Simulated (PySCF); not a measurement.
Predicted microwave data (PBE0/pcSseg-1 in PySCF (dipole) on a GFN2-xTB geometry, gas phase) for one isomer of C5H12Si2:

* Rotational constants: A = 2174, B = 1203, C = 888.3 MHz
* Dipole components: |μa| = 0.54 D, |μb| = 0.43 D, |μc| = 0.20 D
* Inertial defect: -83.59 u·Å²
* κ: -0.51

**Question.** Which candidate fits, each taken in the one conformer that was computed?
A. `[CH2:1]=[C:2]([CH3:3])[SiH:4]1[CH2:5][SiH2:6][CH2:7]1` with C1–C2–Si4–C5 132°, C2–Si4–C5–Si6 107°, Si4–C5–Si6–C7 7°, C5–Si6–C7–Si4 -7°, C2–Si4–C7–Si6 -107°
B. `[CH2:1]=[C:2]([CH3:3])/[C:4]([SiH3:5])=[CH:6]\[SiH3:7]` with C1–C2–C4–Si5 121°
C. `[CH3:1][C:2]#[C:3][CH2:4][SiH2:5][SiH2:6][CH3:7]` with C3–C4–Si5–Si6 -64°, C4–Si5–Si6–C7 66°

**Answer.** B. It is C=C(C)/C([SiH3])=C\[SiH3], an asymmetric top, point group C1. The candidates at the same level (rigid rotor, commonest isotopes):

```csv
SMILES,A (MHz),B (MHz),C (MHz),μa (D),μb (D),μc (D),Δ (u·Å²),point group,rotor
CC#CC[SiH2][SiH2]C,2078,1048,750.1,0.71,0.51,0.04,-51.49,C1,asymmetric top
C=C(C)/C([SiH3])=C\[SiH3],2174,1203,888.3,0.54,0.43,0.20,-83.59,C1,asymmetric top
C=C(C)[SiH]1C[SiH2]C1,3354,1100,1030,0.31,0.24,0.00,-119.37,Cs,near-prolate asymmetric top
```

`C=C(C)[SiH]1C[SiH2]C1` has A 54 % too high; `CC#CC[SiH2][SiH2]C` has C 16 % too low. No structure here is proved a minimum.

Time and hardware: 3 timed runs behind this (PBE0/pcSseg-1 NMR shielding; inputs of 19 atoms) took 62 to 76 s of wall time each, on one thread of Arm Neoverse N1. The hosts were shared, so the times are rough.
